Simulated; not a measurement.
Reaction (formal exchange of groups at a C–C bond): `CC(C)(C)c1cccnc1` + `O=CO` → `CC(C)(C)C(=O)O` + `c1ccncc1`

Isolated molecules relaxed with PBE0-D4/def2-TZVP; ΔE leaves out vibrations. CCSD(T)/CBS is the MP2 limit (def2-TZVPP, def2-QZVPP) plus CCSD(T) − MP2 in def2-TZVPP, frozen cores. This one scheme is used for every species. Functionals use def2-TZVPP. B3LYP here is the variant with VWN-RPA as its local correlation; programs differ in this. HSE06 is defined as in plane-wave codes. Each species was taken in one conformer, which may not be the lowest.

`CC(C)(C)c1cccnc1`:

Z-matrix (Å, degrees):
```
C
C 1 1.525
H 1 1.093 2 111.8
H 1 1.093 2 111.8 3 121.7
H 1 1.092 2 109.5 3 -119.1
C 2 1.532 1 108.5 3 59.8
C 2 1.532 1 108.5 3 178.5
C 2 1.521 1 111.9 3 -60.9
H 6 1.093 2 110.2 1 58.0
H 6 1.092 2 111.7 1 177.8
H 6 1.093 2 110.9 1 -61.8
H 7 1.093 2 110.2 1 -58.0
H 7 1.092 2 111.7 1 -177.8
H 7 1.093 2 110.9 1 61.8
C 8 1.388 2 123.7 1 -0.0
C 8 1.397 2 120.2 1 180.0
C 15 1.387 8 119.8 2 -180.0
H 15 1.083 8 120.7 2 -0.0
N 16 1.325 8 125.0 2 180.0
H 16 1.087 8 119.8 2 -0.0
C 17 1.383 15 118.7 8 -0.0
H 17 1.084 15 120.9 8 180.0
H 21 1.086 17 120.8 15 -180.0
```

`O=CO`:

Z-matrix (Å, degrees):
```
C
O 1 1.194
O 1 1.335 2 125.1
H 1 1.099 2 125.1 3 -180.0
H 3 0.969 1 107.3 2 0.0
```

`CC(C)(C)C(=O)O`:

Cartesian coordinates in Å:
```
C 1.306 -0.289 0.736
C 0.017 0.128 0.021
C -0.474 1.464 0.558
C 0.268 0.222 -1.486
C -1.044 -0.927 0.275
O -2.103 -0.746 0.812
O -0.678 -2.141 -0.177
H 2.073 0.472 0.573
H 1.147 -0.381 1.813
H 1.679 -1.242 0.360
H -1.400 1.770 0.068
H 0.283 2.231 0.381
H -0.670 1.411 1.630
H 1.020 0.990 -1.681
H 0.629 -0.725 -1.890
H -0.643 0.501 -2.021
H -1.410 -2.739 0.028
```

`c1ccncc1`:

```xyz
11

C    -0.569    0.345    0.983
C     0.584   -0.418    1.064
C     1.210   -0.795   -0.115
N     0.766   -0.465   -1.323
C    -0.341    0.267   -1.386
C    -1.044    0.697   -0.270
H    -1.089    0.660    1.881
H     0.995   -0.718    2.020
H     2.117   -1.393   -0.086
H    -0.687    0.526   -2.383
H    -1.941    1.292   -0.385
```

```
             level  ΔE (kJ/mol)  difference from CCSD(T)/CBS
       LDA (SPW92)        -21.8                          0.8
           PBE0-D4        -22.7                         -0.1
          B3LYP-D4        -22.8                         -0.2
        r2SCANh-D4        -26.8                         -4.2
          HSE06-D4        -22.8                         -0.2
          BHLYP-D4        -27.4                         -4.8
           ωB97X-V        -27.0                         -4.4
            revPBE        -29.3                         -6.7
           r2SCANh        -30.1                         -7.5
             BHLYP        -35.7                        -13.1
       HF/def2-SVP        -45.9                        -23.3
     HF/def2-TZVPP        -43.2                        -20.6
    MP2/def2-TZVPP        -12.6                         10.0
    MP2/def2-QZVPP        -13.5                          9.1
SCS-MP2/def2-QZVPP        -18.0                          4.6
     MP2/CBS(def2)        -14.2                          8.4
       CCSD(T)/CBS        -22.6                            0
```

Largest T1 diagnostic among the species: 0.016.

From BLYP to BHLYP (50 % exact exchange), in def2-TZVPP and without D4, ΔE moves by −4.2 kJ/mol. In def2-TZVPP, CCSD(T) changes the Hartree–Fock value by +22.2 kJ/mol (the triples alone add +3.6 kJ/mol) and MP2 changes it by +30.6 kJ/mol.

CCSD(T)/CBS has its own doubt, a few kJ/mol and more with outer-core shells, so smaller differences from it don't rank the levels.

Wall-clock times of runs on species here (5 to 23 atoms): BHLYP-D4/def2-TZVPP single point (4 runs), 1.6 to 9 s each on 2 to 4 threads, plus one NVIDIA H100 GPU for 2 of the runs; r2SCANh-D4/def2-TZVPP single point (4 runs), 2.1 to 14 s each on 2 to 4 threads, plus one NVIDIA H100 GPU for 2 of the runs; CCSD(T)/def2-SVP single point (4 runs), 1.2 to 11 s each on 2 to 4 threads, plus one NVIDIA H100 GPU for 2 of the runs; MP2/def2-QZVPP single point (3 runs), 11 to 44 s each on 2 to 4 threads, plus one NVIDIA H100 GPU for 2 of the runs; CCSD(T)/def2-TZVPP single point (4 runs), 11 s to 4.4 min each on 2 to 4 threads, plus one NVIDIA H100 GPU for 2 of the runs; CCSD(T)/def2-QZVPP single point, 8 min on 2 threads. They ran on various AMD EPYC and Arm Neoverse processors (where recorded). Some hosts and some GPUs were shared with other jobs. The program was a development build.
